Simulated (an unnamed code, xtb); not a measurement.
Isomers of C5H4N2Se in order of energy

6 gas-phase structures of C5H4N2Se, from a drawn sample of its isomers (lower ones may exist). Each was relaxed with GFN2-xTB:

A. `Cc1cn[se]c1C#N`, a singlet
B. `CC#Cc1nc[se]n1`, a singlet
C. `Cc1nc[se]c1C#N`, a singlet
D. `N#Cc1c[se]c(N)c1`, a singlet
E. `Cc1c[se]nc1C#N`, a singlet
F. `N#Cc1cc[se]c1N`, a singlet

**Question.** Which do you expect lowest at r2SCAN-D4/def2-SVP, and how would the others follow?

**Answer.** Calculated order at r2SCAN-D4/def2-SVP: C (0.0), F (0.9), D (4.8), A (6.7), E (9.1), B (35.8) kcal/mol. Less than 1 kcal/mol parts C and F, so the order within that pair means little.

Energies above the lowest of each column, in kcal/mol; the last columns are at B3LYP/def2-SVP geometries and were run for some of them only (a dash: not run or not comparable):

```
structure  GFN2-xTB  HF/STO-3G  r2SCAN-D4/def2-SVP  B3LYP/def2-SVP  CCSD(T)/def2-SVP + ΔMP2/def2-TZVPP
        C       0.0        0.0                 0.0             0.0                                 0.0
        F       9.6        8.9                 0.9             2.1                                 2.4
        D      12.0       11.9                 4.8             5.5                                 5.0
        A       0.7        4.2                 6.7             6.4                                 4.2
        E       1.9        4.8                 9.1             8.5                                   –
        B       9.9       43.4                35.8               –                                   –
```

Every level run on C puts it lowest or level with the lowest. CCSD(T)/def2-SVP + ΔMP2/def2-TZVPP orders those it was run on as C (0.0), F (2.4), A (4.2), D (5.0) kcal/mol. Less than 1 kcal/mol parts A and D, so the order within that pair means little. Some further structures that were screened fall inside this span and aren't listed. Flexible structures stand in one conformer each, not always the lowest. Frequencies (GFN2-xTB) were run for A, C, D, F alone. ΔMP2 is the change of the MP2 energy from the smaller to the larger basis.

Over these structures GFN2-xTB departs from r2SCAN-D4/def2-SVP by 9.2 kcal/mol on average once a common shift is removed. The r2SCAN-D4/def2-SVP energy: about 2.4 s on a shared host (unnamed code).

Hardware used for the timed runs behind this: 4 threads of Arm Neoverse V1. The machines were shared with other jobs. The unnamed code was a development build.
